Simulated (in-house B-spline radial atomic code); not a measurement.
# RPA correlation on B3LYP (VWN-RPA): Mt4+

Configuration [Rn] 5f14 6d5, highest spin, mean-field start B3LYP (VWN-RPA). Computed with a B-spline radial code for spherical atoms: all electrons, scalar-relativistic (spin-free one-electron X2C), finite nucleus, each spin shell either full or empty, empty states to l = 9 with an (l + 1/2)⁻⁴ tail; G0W0 by contour deformation at full frequency.

Without the two-electron picture change, the correlation of inner shells comes somewhat too large for so heavy an element.

The highest G0W0 level has too low a weight to be given.

Command:
```bash
python run_gw.py task.json out
```
Settings (radii: box in bohr, nucleus in fm):
```
Z                        109
electrons                105
configuration            [Rn] 5f14 6d5
hamiltonian              x2c
method                   b3lyp
lmax                     9
rms_radius               6.01962
spin_polarised           True
box_radius               11.96
intervals                66
```

Cost of the run: 14 s on 1 thread of Arm Neoverse V2, on a shared host.

Energies (hartree):

```tsv
term	value
mean-field total	-43681.28889
Hartree-Fock functional on these orbitals	-43667.71160
direct second order	-11.453
second-order exchange	2.7695
SOSEX correction	2.634
```

Question: What is the RPA correlation energy, and what remains with SOSEX?

Answer: RPA gives -10.167 hartree (-2.63 eV per electron); RPA + SOSEX gives -7.5332, and the second-order doubles -8.6832 hartree (no singles). SOSEX takes back 26 % of the RPA value.
